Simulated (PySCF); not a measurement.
Q: Give a PBE0-D3(BJ)/def2-SVP geometry of `FC(F)(F)C1C=CPC=C1`.

A: 
Z-matrix in Å and degrees, rows numbered from 1:
```
F 
C   1  1.3326
F   2  1.3375  1  107.53
F   2  1.3373  1  107.51  3  -115.19
C   2  1.5221  1  111.91  3   122.38
C   5  1.5060  2  110.22  1    63.62
C   6  1.3364  5  125.07  2  -147.98
P   7  1.8158  6  123.95  5    -3.48
C   8  1.8161  7   97.83  6    24.19
C   9  1.3363  8  124.01  7   -24.11
H   5  1.1094  2  103.75  1   179.97
H   6  1.0943  5  115.63  2    33.30
H   7  1.0949  6  119.07  5  -178.42
H   8  1.4312  7   98.60  6   124.18
H   9  1.0949  8  116.77  7   160.75
H  10  1.0943  5  115.67  2   -33.32
```

Of the pairs four or more bonds apart, F3···H16 is among the closest relative to their van der Waals radii: 2.46 Å, 92 % of the sum of Bondi's values. The 5 C–C bonds span 1.336 Å (C9=C10, drawn double) to 1.522 Å (C2–C5, drawn single), a spread of 0.186 Å. The 6-membered ring C5–C6–C7–P8–C9–C10 has internal angles of 97.8° to 125.1° (sum 710°, against 720° for a flat polygon); it is puckered, 0.16 Å rms from its mean plane, widest ring torsion 24°. P8 (phosphine phosphorus) is pyramidal (angles 98.6°, 98.6° and 97.8°, sum 295.0°, 0.81 Å off the plane of its three neighbours).

Level of theory: PBE0-D3(BJ)/def2-SVP geometry optimisation, gas phase in PySCF.

Point group: Cs (every atom within 0.08 Å of its image). No PBE0-D3(BJ)/def2-SVP frequencies stand behind this structure, so it isn't proved a minimum. One conformer, not necessarily the lowest (C2–C5–C6–C7 -148°, C6–C7–P8–C9 24°, C7–P8–C9–C10 -24°, C2–C5–C10–C9 148°).

Run time: the PBE0-D3(BJ)/def2-SVP geometry optimisation behind this (16 atoms in its input) took 2.6 min (wall time) on one thread of Arm Neoverse V2, with a peak memory of 0.74 GiB. The host was shared with other jobs, which can slow a run.
